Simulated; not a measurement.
Reactions of Cl3HOSi (`O[Si](Cl)(Cl)Cl`).

Program: an electronic-structure code. Geometries: PBE0-D4/def2-TZVP. ΔE: electronic, gas phase. CCSD(T)/CBS adds triple-zeta CCSD(T) − MP2 to the extrapolated MP2 energy (def2 sets, frozen cores). This one scheme is used for every species, atoms too. No spin–orbit coupling; open shells (•) take unrestricted orbitals. Spin–orbit coupling would lower the free atoms: a little for Cl, O, Si. One conformer a species, not always the lowest.

Q: Order these by ΔE at CCSD(T)/CBS, lowest first. (Estimate.)
A. `O[Si](Cl)(Cl)Cl` + `O[SiH3]` → `O[Si](Cl)(Cl)O[SiH3]` + HCl
B. `O[Si](Cl)(Cl)Cl` + H₂ → `O[SiH](Cl)Cl` + HCl
C. `O[Si](Cl)(Cl)Cl` → `[OH]`• + `Cl[Si](Cl)Cl`•
D. `O[Si](Cl)(Cl)Cl` + H–F → `O[Si](F)(Cl)Cl` + HCl
E. `O[Si](Cl)(Cl)Cl` + CH₃OH → `CO[Si](O)(Cl)Cl` + HCl
F. `O[Si](Cl)(Cl)Cl` + `C=CS` → `C=CS[Si](Cl)(Cl)Cl` + H₂O
G. `O[Si](Cl)(Cl)Cl` + `N=C=O` → `O=C=N[Si](Cl)(Cl)Cl` + H₂O
H. `O[Si](Cl)(Cl)Cl` → 3 Cl• + H• + O• + Si•

A: D (-0.51 eV), A (-0.41 eV), E (-0.25 eV), G (+0.12 eV), F (+0.50 eV), B (+0.74 eV), C (+5.83 eV), H (+22.42 eV).

Largest T1 diagnostic: 0.018, for `N=C=O`.

Wall-clock times of runs on species here: PBE0-D4/def2-TZVP vibrational analysis (13 runs), 0.15 s to 2.7 min each. They ran on 2 to 4 threads of various AMD EPYC and Intel Xeon processors (where recorded). Some shared hosts; development build.
